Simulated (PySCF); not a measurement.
# A series of derivatives of tetramethylammonium

Parent skeleton `[CH3:1][N+:2]([CH3:3])([CH3:4])[CH3:5]`; one hydrogen on atom 1 is replaced by X. Hydrogens on one atom are averaged.

[PySCF 2.14.0 with density-fitted response routines: PBE0/pcSseg-1 with gauge-including orbitals; structure optimised with GFN2-xTB; equivalent nuclei averaged; one computed conformer; no relativistic terms; isolated molecule]

Scale: ¹³C (σref 186.93), ¹H (σref 31.72) against TMS; ¹⁵N (σref 267.73) against NH3 (reference shieldings calculated alike).

Parent (X = H): C1 55.5, N2 64.9, C3/C4/C5 55.5, H(C1) 3.20, H(C3)/H(C4)/H(C5) 3.20 ppm. Effects are Δδ = δ(X) − δ(H), positive for deshielding.

Task: Give Δδ (ppm) for X = 2-thienyl, ethynyl, OCF3, isopropenyl.

Result: 
| X | SMILES | C1 | N2 | C3/C4/C5 | H(C1) | H(C3)/H(C4)/H(C5) |
| --- | --- | --- | --- | --- | --- | --- |
| 2-thienyl | C[N+](C)(C)Cc1cccs1 | +10.9 | +8.1 | -3.6 | +1.15 | -0.15 |
| ethynyl | C#CC[N+](C)(C)C | +3.1 | +6.6 | -2.9 | +0.86 | +0.04 |
| OCF3 | C[N+](C)(C)COC(F)(F)F | +34.0 | +11.3 | -4.2 | +1.79 | +0.12 |
| isopropenyl | C=C(C)C[N+](C)(C)C | +16.3 | +7.3 | -2.6 | +0.38 | -0.13 |

Task: Which position responds most, and to which substituents?

Result: C1: from +3.1 ppm with ethynyl to +34.0 ppm with OCF3.

Experimental scales use liquid or dissolved standards, which lie at an offset from isolated NH3 (liquid NH3: subtract about 20 ppm).

Cost: 5 timed runs behind this (PBE0/pcSseg-1 NMR shielding; inputs of 17 to 24 atoms) needed 14 to 83 s of wall time each (median 55 s), on one thread of Intel Xeon Platinum 8259CL (where recorded). Some hosts were shared with other jobs.
